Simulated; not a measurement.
The numbers below are computed, except where a source is named.
Q: Code: a radial shooting solver on a logarithmic mesh with Libxc functionals. Model: non-relativistic Kohn-Sham, LB94 model potential, spin-unpolarised, spherical densities, point nucleus. Response by self-consistent Sternheimer equations with the Hartree and adiabatic LDA kernel. For heavy and open-shell atoms this level of theory can miss by tens of per cent. Rank Xe+, Hg+, Hf, Zr, Np2+ (NIST ground configurations) by static dipole polarisability, largest first.

A: Zr 98.35, Hf 94.27, Hg+ 21.28, Xe+ 18.17, Np2+ 12.27 bohr^3.

Time and hardware: 5 timed runs behind this took 0.61 to 1.2 s of wall time each (median 0.97 s), on one thread (processor not recorded).
